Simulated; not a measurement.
Species: neutral dubnium. Configuration: [Rn] 5f14 6d3 7s2. Calculated with a radial shooting solver on a logarithmic mesh with Libxc functionals: Dirac Kohn-Sham, LDA (Slater exchange, VWN5 correlation), spin-unpolarised, spherical densities, finite nucleus; open shells are shared between the two j in proportion to 2j + 1; Fermi nuclear charge, rms radius 5.96 fm (estimated from 0.836 A^(1/3) + 0.57 fm).

Unscreened Slater integrals over Kohn-Sham orbitals (cm^-1). Large and small components are both included. Empty in this configuration: 7p1/2.

integral,value
"F0(6d5/2,6d5/2)",75642
"F2(6d5/2,6d5/2)",37794
"F4(6d5/2,6d5/2)",24403
"F0(6d5/2,6d3/2)",79402
"F2(6d5/2,6d3/2)",39728
"G2(6d5/2,6d3/2)",39536
"G4(6d5/2,6d3/2)",25625
"F0(6d5/2,7s1/2)",68003
"G2(6d5/2,7s1/2)",28647
"F0(6d5/2,5f7/2)",99308
"F2(6d5/2,5f7/2)",25413
"F4(6d5/2,5f7/2)",12149
"G1(6d5/2,5f7/2)",10577
"G3(6d5/2,5f7/2)",8424.1
"G5(6d5/2,5f7/2)",6481.2
"F0(6d5/2,7p1/2)",55841
"G3(6d5/2,7p1/2)",14850
"F0(6d3/2,6d3/2)",83743
"F2(6d3/2,6d3/2)",42384
"F0(6d3/2,7s1/2)",70448
"G2(6d3/2,7s1/2)",26865
"F0(6d3/2,5f7/2)",108230
"F2(6d3/2,5f7/2)",30490
"G3(6d3/2,5f7/2)",11032
"G5(6d3/2,5f7/2)",8429.1
"F0(6d3/2,7p1/2)",57152
"G1(6d3/2,7p1/2)",19742
"F0(7s1/2,7s1/2)",63552
"F0(7s1/2,5f7/2)",81549
"G3(7s1/2,5f7/2)",3525.3
"F0(7s1/2,7p1/2)",53751
"G1(7s1/2,7p1/2)",33323
"F0(5f7/2,5f7/2)",217700
"F2(5f7/2,5f7/2)",108680
"F4(5f7/2,5f7/2)",71424
"F6(5f7/2,5f7/2)",52653
"F0(5f7/2,7p1/2)",62568
"G4(5f7/2,7p1/2)",1685.3
"F0(7p1/2,7p1/2)",47649

Timing: the calculation behind this took 0.27 s of wall time on one thread of Intel Xeon Platinum 8375C. The host was shared with other jobs, which can slow a run.
